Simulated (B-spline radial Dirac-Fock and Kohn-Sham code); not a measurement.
Auger decay of the 4p3/2 hole in Ra³⁺

System: Ra³⁺ in the configuration 1s2 2s2 2p6 3s2 3p6 3d10 4s2 4p6 4d10 4f14 5s2 5p6 5d10 6s2 6p5.

Model: independent-particle radiative and Coulomb Auger rates from relativistic LDA hole-state orbitals, with Dirac-Fock energies. Program: a radial B-spline solver. Kinetic energies are configuration averages from the vacuum level; the two-hole energies are estimated from single-hole states.

```tsv
transition	kinetic energy (eV)	width (meV)	share (%)
N3-N5O2	18.78	1150	12.9
N3-N4O3	–	483	5.4
N3-N5O3	–	1340	15.0
N3-N4O5	122.2	254	2.8
N3-N5O4	149.5	1120	12.5
N3-N5O5	155.8	1340	15.0
N3-N5P1	196.2	200	2.2
N3-N7O1	288.8	176	2.0
N3-N6O3	–	493	5.5
N3-N7O3	–	601	6.7
```

A dash stands for an energy that rests on an unreliable hole state.

Coster-Kronig rates are the weakest part of this model and often come out 1.5 to 2.5 times too large. The listed channels hold 80 % of the non-radiative rate. Summed by principal shells, of 8.92 eV in all: NNO 85.1 %, NNP 8.9 %, NOO 4.0 %, NNN 1.3 %, NOP 0.7 %.

Values without a named source are computed, but for edge energies of neutral atoms, which are taken from tables.
